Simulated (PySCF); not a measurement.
The PySCF input for the ethoxy radical, with one C–H bond (C2–H5) stretched to 1.25 times its length:
```python
from pyscf import gto, scf

mol = gto.M(
    atom='''
C     1.047024   -0.592239   -0.007778
C    -0.033474    0.487246   -0.001258
O    -1.283881    0.104237    0.011538
H     0.146305    1.197116    0.849888
H     0.171481    1.367708   -1.074849
H     2.036772   -0.143996   -0.018373
H     0.946215   -1.221511    0.873826
H     0.929965   -1.227162   -0.883301
''',
    basis='3-21g',
    charge=0,
    spin=1,
    verbose=4,
)

mf = scf.UHF(mol)
mf.kernel()
mo_i, mo_e, stable_i, stable_e = mf.stability(internal=True, external=True, return_status=True, nroots=6, tol=1e-6)
print('internally stable:', stable_i, ' externally stable:', stable_e)
if not stable_i:
    umf = mf.copy()
    umf.scf_summary = {}
    umf.kernel(umf.make_rdm1(mo_i, mf.mo_occ))
```

Task: What does this run give for the dipole moment, number of basis functions, Mulliken (on the basis functions themselves) charges in atom order, HOMO energy, nuclear repulsion energy, <S^2>?

Result: 
```
Quantity                                                                                                                               Value
------------------------------------------------------------------  ------------------------------------------------------------------------
dipole moment                                                                                                                         2.01 D
number of basis functions                                                                                                                 37
Mulliken (on the basis functions themselves) charges in atom order  C1 -0.63, C2 0.01, O3 -0.37, H4 0.22, H5 0.12, H6 0.21, H7 0.22, H8 0.22
HOMO energy                                                                                                                        -11.19 eV
nuclear repulsion energy                                                                                                          74.1145 Eh
<S^2>                                                                                                                                  0.795
```

These values belong to the state on which the SCF converged, which isn't shown to be the lowest.
